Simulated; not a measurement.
Correlation energies from several functionals, in hartree. Species: Am42+ [Kr] 4d10 4f7; Lr2+ [Rn] 5f14 7s1; Ca [Ar] 4s2. Method: non-relativistic Kohn-Sham, PBE, spin-polarised, spherical densities, point nucleus; computed with a radial shooting solver on a logarithmic mesh with Libxc functionals. Every spin shell is full or empty, so the densities are truly spherical. Functionals are evaluated on that one density, not self-consistently.

| functional | Am42+ | Lr2+ | Ca |
|---|---|---|---|
| PW92 | -6.5870 | -11.006 | -1.5764 |
| VWN5 | -6.6095 | -11.049 | -1.5834 |
| PZ | -6.5923 | -11.020 | -1.5739 |
| Wigner | -2.8643 | -5.4796 | -1.0191 |
| PBE | -3.4820 | -6.6309 | -0.77391 |
| PBEsol | -3.9281 | -7.3770 | -0.90015 |
| LYP | -3.0379 | -5.6501 | -0.83229 |
| P86 | -4.1500 | -7.4165 | -0.88923 |
| PW91 | -3.8388 | -7.0922 | -0.84681 |
| OP (B88) | -3.0407 | -5.5729 | -0.79641 |
| revTPSS | -3.5027 | -6.6707 | -0.79925 |
| SCAN | -3.4693 | -6.6987 | -0.77301 |
| r2SCAN | -3.4746 | -6.7019 | -0.78040 |
| B95 | -4.7408 | -8.3099 | -0.91181 |
| Tao-Mo | -3.4043 | -6.5138 | -0.71722 |

Run times: 3 timed runs behind this took 0.17 to 0.39 s of wall time each, on one thread (processor not recorded).
